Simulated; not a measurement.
One change: `N[SiH2][AlH][SiH2]S` becomes `[NH2][AlH][SiH2]S`.

PBE0-D4/def2-TZVP geometries, multiplicity 1. Each molecule was computed in one conformer, which needn't be the lowest.

```
                                                                                  property  `N[SiH2][AlH][SiH2]S`
ideal-gas entropy at 298 K and 1 bar (rigid rotor, harmonic PBE0-D4/def2-TZVP) / J/(mol·K)                    422
                                                     HOMO energy (ωB97M-V/def2-TZVPP) / eV                  -8.75
                                                       HOMO energy (B3LYP/def2-TZVPP) / eV                  -6.60
                                                     LUMO energy (ωB97M-V/def2-TZVPP) / eV                   0.79
                                            zero-point energy (PBE0-D4/def2-TZVP) / kJ/mol                  202.4
                                        size of the dipole moment (ωB97M-V/def2-TZVPP) / D                   1.21
```

(1) What does the change do to each property? (Estimate.)

## Answers

(1) The calculation gave: 
| property | `[NH2][AlH][SiH2]S` | shift |
| --- | --- | --- |
| ideal-gas entropy at 298 K and 1 bar (rigid rotor, harmonic PBE0-D4/def2-TZVP) / J/(mol·K) | 377 | -45 |
| HOMO energy (ωB97M-V/def2-TZVPP) / eV | -8.97 | -0.22 |
| HOMO energy (B3LYP/def2-TZVPP) / eV | -6.70 | -0.10 |
| LUMO energy (ωB97M-V/def2-TZVPP) / eV | 0.39 | -0.40 |
| zero-point energy (PBE0-D4/def2-TZVP) / kJ/mol | 156.3 | -46.1 |
| size of the dipole moment (ωB97M-V/def2-TZVPP) / D | 2.40 | 1.19 |

With PBE0 the HOMO falls by 0.13 eV and the LUMO falls by 0.45 eV, so the gap narrows by about 0.32 eV. PBE moves the HOMO by -0.09 eV and ωB97M-V by -0.22 eV. The zero-point energy changes by -46.1 kJ/mol with -9 modes. Dipoles are sizes alone; their direction can turn. Modes under 60 cm⁻¹, often nearly free rotors, make the harmonic entropy too high.

B3LYP here is the variant with VWN-RPA as its local correlation; programs differ in this.

Wall times of runs on species here (10 to 13 atoms): PBE0-D4/def2-TZVPP single point (2 runs), 1.9 to 3.9 s each; B97M-V/def2-TZVPP single point (2 runs), 8.5 to 9 s each; wB97M-V/def2-TZVPP single point (2 runs), 6 to 12 s each; PBE0-D4/def2-TZVP relaxation (2 runs), 67 to 81 s each; PBE0-D4/def2-TZVP vibrational analysis (2 runs), 2.7 to 3.9 min each. They ran on 2 to 4 threads of AMD EPYC 9R45 or Intel Xeon 6975P-C (where recorded). Some hosts were shared with other jobs. The program was a development build.
